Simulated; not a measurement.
All-electron atom: Mt6+ in [Rn] 5f14 6d(3/2: 2, 5/2: 0) 7s1 (not the ground configuration).

All-electron calculation, Dirac Kohn-Sham, relativistic LDA (MacDonald-Vosko exchange, VWN5 correlation), spin-unpolarised, spherical densities, finite nucleus; Fermi nuclear charge, rms radius 6.02 fm (estimated from 0.836 A^(1/3) + 0.57 fm). Program: a radial shooting solver on a logarithmic mesh with Libxc functionals.

Energy parts (hartree):
| part | energy |
|---|---|
| total | -43788.3062 |
| kinetic | 60279.1955 |
| electron-nucleus | -119062.4315 |
| Hartree | 15501.9164 |
| exchange-correlation | -506.9866 |

Orbitals (lengths in bohr, moments of r in powers of bohr; <r^-3> diverges for s and p1/2; r(90%) holds 90 % of the orbital's charge):
| orbital | occ. | eigenvalue (hartree) | <1/r> | r(90%) | <r^-3> | small-component weight |
|---|---|---|---|---|---|---|
| 1s1/2 | 2 | -6478.034 | 172.3 | 0.0197 | - | 1.90e-01 |
| 2s1/2 | 2 | -1301.370 | 45.68 | 0.0688 | - | 4.67e-02 |
| 2p1/2 | 2 | -1266.120 | 46.05 | 0.0583 | - | 4.71e-02 |
| 2p3/2 | 4 | -931.1193 | 27.72 | 0.0753 | 65830 | 3.64e-02 |
| 3s1/2 | 2 | -348.1486 | 16.15 | 0.168 | - | 1.64e-02 |
| 3p1/2 | 2 | -331.1869 | 16.15 | 0.160 | - | 1.64e-02 |
| 3p3/2 | 4 | -250.5665 | 11.26 | 0.191 | 17660 | 1.32e-02 |
| 3d3/2 | 4 | -224.1518 | 11.17 | 0.169 | 3205 | 1.32e-02 |
| 3d5/2 | 6 | -209.7746 | 10.39 | 0.177 | 2190 | 1.25e-02 |
| 4s1/2 | 2 | -99.68766 | 6.900 | 0.347 | - | 6.34e-03 |
| 4p1/2 | 2 | -91.47921 | 6.816 | 0.345 | - | 6.26e-03 |
| 4p3/2 | 4 | -68.73903 | 5.141 | 0.403 | 5106 | 5.01e-03 |
| 4d3/2 | 4 | -55.95119 | 4.980 | 0.400 | 902.3 | 4.80e-03 |
| 4d5/2 | 6 | -52.14186 | 4.702 | 0.416 | 595.0 | 4.53e-03 |
| 4f5/2 | 6 | -35.22923 | 4.489 | 0.399 | 160.8 | 4.19e-03 |
| 4f7/2 | 8 | -34.11626 | 4.385 | 0.406 | 146.4 | 4.08e-03 |
| 5s1/2 | 2 | -27.06891 | 3.185 | 0.677 | - | 2.36e-03 |
| 5p1/2 | 2 | -23.45809 | 3.081 | 0.695 | - | 2.26e-03 |
| 5p3/2 | 4 | -17.06234 | 2.427 | 0.814 | 1427 | 1.75e-03 |
| 5d3/2 | 4 | -11.80107 | 2.222 | 0.882 | 224.9 | 1.52e-03 |
| 5d5/2 | 6 | -10.87459 | 2.107 | 0.920 | 144.9 | 1.41e-03 |
| 5f5/2 | 6 | -4.73496 | 1.712 | 1.15 | 27.47 | 9.80e-04 |
| 5f7/2 | 8 | -4.55184 | 1.668 | 1.18 | 24.51 | 9.40e-04 |
| 6s1/2 | 2 | -6.84542 | 1.394 | 1.40 | - | 6.68e-04 |
| 6p1/2 | 2 | -5.59228 | 1.286 | 1.51 | - | 5.82e-04 |
| 6p3/2 | 4 | -4.30510 | 1.025 | 1.81 | 276.0 | 4.14e-04 |
| 6d3/2 | 2 | -2.80484 | 0.8255 | 2.23 | 31.89 | 2.75e-04 |
| 6d5/2 | 0 | -2.67499 | 0.7864 | 2.33 | 20.37 | 2.54e-04 |
| 7s1/2 | 1 | -2.49431 | 0.6307 | 2.89 | - | 1.77e-04 |

The highest occupied level is 7s1/2 at -67.874 eV. The configuration is held as typed, so some empty levels lie below it. The electron density at the nucleus is 2.615e+07 e/bohr^3. Summed over all electrons, <r^2> = 41.83 bohr^2, which gives a Langevin (diamagnetic) susceptibility term of -33.1 x 10^-6 cm^3/mol.

The calculation behind this took 0.18 s of wall time on one thread (processor not recorded).
